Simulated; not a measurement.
Ligand exchange: C2H7GeN + C3H9AlO → C2H6GeO + C3H10AlN

Species: C2H7GeN `C[CH2][Ge][NH2]`, singlet; C3H9AlO `C[CH](C)[AlH][OH]`, singlet; C2H6GeO `C[CH2][Ge][OH]`, singlet; C3H10AlN `C[CH](C)[AlH][NH2]`, singlet. The partners trade NH2 for OH: Ge–NH2 and Al–OH bonds give way to Ge–OH and Al–NH2.

Shapes, held fixed at every level: PBE0-D4/def2-TZVP. Flexible molecules stand in one conformer, not always the lowest. Programs: an electronic-structure code. The zero-point and thermal change to 298 K, harmonic and unscaled (PBE0-D4/def2-TZVP), is -1.3 kJ/mol.

```csv
level,kind,ΔH(298 K) (kJ/mol),less CCSD(T)/def2-TZVPP
HF/def2-TZVPP,Hartree–Fock,+33.8,+2.1
r2SCAN-D4/def2-TZVPP,meta-GGA,+28.5,-3.2
B3LYP-D4/def2-TZVPP,global hybrid,+28.4,-3.3
BHLYP-D4/def2-TZVPP,global hybrid,+31.0,-0.7
r2SCAN0-D4/def2-TZVPP,global hybrid,+30.7,-1.0
wB97M-V/def2-TZVPP,range-separated hybrid,+27.5,-4.2
CCSD(T)/def2-SVP,coupled cluster or CI,+31.7,0.0
CCSD(T)/def2-TZVPP,coupled cluster or CI,+31.7,0.0
```

The highest level, CCSD(T)/def2-TZVPP, gives ΔH(298 K) = +31.7 kJ/mol; the levels span +27.5 to +33.8. The column of differences is taken from that level and isn't an error. No measured value is set beside it here. Relativity is left out for Ge. Outer-core shells of Ge are correlated, in sets that cover them unevenly.

Run times: 32 timed runs behind this (inputs of 10 to 15 atoms) needed 1.4 s to 3.3 min of wall time each (median 5.8 s), on 2 to 4 threads of various AMD EPYC and Intel Xeon processors, plus one NVIDIA H100 GPU for 7 of the runs. The hosts and some GPUs were shared with other jobs. The program was a development build.
